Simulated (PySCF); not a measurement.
Calculation: TPSSh-D3(BJ)/def2-TZVP // r2SCAN-D4/def2-SVP (PySCF). All species are isolated molecules in the gas phase. One relaxed conformer stands for a flexible species; it need not be the lowest. 

Reference species: [Hf(F)3(OCH3)] (neutral, multiplicity 1).

The LUMO is -0.73 eV. The mean distance from the central atom to its bonded neighbours is 1.917 Å.

Changed species: [Hf(F)4] (0 of 4 F replaced by OCH3; the reference has 1 of 4 F replaced by OCH3).

Problem. Predict the effect on the LUMO and mean distance from the central atom to its bonded neighbours.

Solution. the LUMO drops by 0.40 eV, to -1.13 eV; the mean distance from the central atom to its bonded neighbours falls by 0.009 Å, to 1.908 Å.
